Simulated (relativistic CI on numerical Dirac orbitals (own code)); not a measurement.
**Rn¹⁶⁺: q coefficients and field-shift factors**

Calculated at this level of theory: Dirac-Coulomb-Breit CI, orbitals from a KLI potential per configuration, derivatives by finite differences, unscaled Slater integrals, QED left out (own radial code, finite nucleus).

CI space (outside the closed core [Kr] 4d10 4f14 5s2): 5p6 5d2, 5p6 5d 5f, 5p5 5d3, 5p6 5d 6s, 5p6 5f2, 5p6 5d 6p, 5p6 6s2. Double excitations out of closed p, d and f shells are left out; levels of such configurations are missing from the list, as are those of other unlisted configurations, and high levels can miss mixing partners.

With x = (α/α₀)² − 1 an excitation energy changes as ω = ω₀ + qx; K = 2q/ω₀ is the relative enhancement. Terms are leading LS components, so labels can repeat. The field-shift factor is F = δν/δ⟨r²⟩ for the transition from the lowest level.

Lowest level 5p6 5d2 3F_2.

| Level | ω₀ (cm⁻¹) | q (cm⁻¹) | F (GHz/fm²) |
| --- | --- | --- | --- |
| 5p6 5d2 3P_0 | 30825 | 3933 | 0.833 |
| 5p6 5d2 3F_3 | 44143 | 47490 | 3.9 |
| 5p6 5d2 3P_2 | 59950 | 46570 | 4.48 |
| 5p6 5d2 3F_4 | 63982 | 52370 | 4.63 |
| 5p6 5d2 3P_1 | 64739 | 47590 | 4.34 |
| 5p6 5d2 1G_4 | 103280 | 91040 | 7.98 |
| 5p6 5d2 3P_2 | 111707 | 95560 | 8.93 |
| 5p6 5d2 1S_0 | 149030 | 91180 | 9.37 |
| 5p5 5d3 5F°_2 | 623245 | 32360 | 20 |
| 5p5 5d3 5D°_1 | 627047 | 36570 | 19.9 |
| 5p5 5d3 5D°_0 | 634797 | 38710 | 20.2 |
| 5p5 5d3 5F°_3 | 642851 | 45210 | 21.3 |
| 5p6 5d 6s 3D_1 | 643272 | -189400 | 565 |
| 5p6 5d 6s 3D_2 | 647155 | -187400 | 560 |
| 5p5 5d3 5D°_3 | 657063 | 60730 | 22.6 |
| 5p5 5d3 5S°_2 | 660639 | 78440 | 23.4 |
| 5p5 5d3 5F°_4 | 662767 | 79830 | 24.6 |
| 5p5 5d3 3F°_2 | 670167 | 77260 | 23.4 |
| 5p5 5d3 3D°_1 | 674511 | 78700 | 22.4 |
| 5p5 5d3 5G°_5 | 676923 | 82260 | 25 |
| 5p5 5d3 3G°_3 | 679090 | 76700 | 23.9 |
| 5p5 5d3 3F°_4 | 679681 | 79820 | 24.1 |
| 5p5 5d3 3H°_6 | 685840 | 76950 | 24.9 |

At this charge energies of transitions that change n are usually good to better than 1 %, and those within a shell (Δn = 0) to a few per cent. Terms inside the open d or f shell come out 10 to 20 % too wide with unscaled integrals.

(1) Which transition from the lowest level has the largest |K|?

Answers

(1) 5p6 5d2 3F_3 at 44143 cm⁻¹, K = 2.15.
